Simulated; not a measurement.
Values are calculated unless marked as measured or tabulated.
Am+, 94 electrons, occupied as [Rn] 5f7 7s1.

Code: a radial shooting solver on a logarithmic mesh with Libxc functionals. Model: scalar-relativistic Kohn-Sham, Slater X-alpha with alpha = 0.916, spin-unpolarised, spherical densities, finite nucleus; Fermi nuclear charge, rms radius 5.9048 fm.

Energy parts (hartree):
| part | energy |
|---|---|
| total | -30520.6589 |
| kinetic | 36336.1100 |
| electron-nucleus | -77530.7310 |
| Hartree | 11330.7855 |
| exchange | -656.8234 |

Orbitals (lengths in bohr, moments of r in powers of bohr; r(max) is where P^2 peaks):
orbital	occ.	eigenvalue (hartree)	<r^2>	r(max)	<1/r>
1s	2	-4620.440	0.0002386	0.007658	130.0
2s	2	-877.3241	0.003542	0.04589	30.72
2p	6	-721.8743	0.003217	0.03954	25.22
3s	2	-224.6975	0.02265	0.1300	11.31
3p	6	-181.7991	0.02455	0.1335	9.770
3d	10	-146.2840	0.02047	0.1092	9.033
4s	2	-58.79994	0.1035	0.2887	4.955
4p	6	-44.75431	0.1215	0.3098	4.328
4d	10	-31.21466	0.1316	0.3121	3.914
4f	14	-17.08579	0.1274	0.2687	3.579
5s	2	-13.49856	0.4324	0.5931	2.268
5p	6	-9.05312	0.5513	0.6598	1.949
5d	10	-4.53220	0.7543	0.7398	1.629
6s	2	-2.21307	2.096	1.252	0.9655
6p	6	-1.16189	3.279	1.507	0.7570
5f	7	-0.44912	1.976	0.9347	1.062
7s	1	-0.35809	14.20	3.138	0.3513

The highest occupied level is 7s at -9.744 eV. The density falls to 0.001 e/bohr^3 at r = 4.41 bohr. The electron density at the nucleus is 8.752e+06 e/bohr^3 (large components only). Summed over all electrons, <r^2> = 68.08 bohr^2, which gives a Langevin (diamagnetic) susceptibility term of -53.9 x 10^-6 cm^3/mol.

Timing: the calculation behind this took 0.21 s of wall time on one thread (processor not recorded).
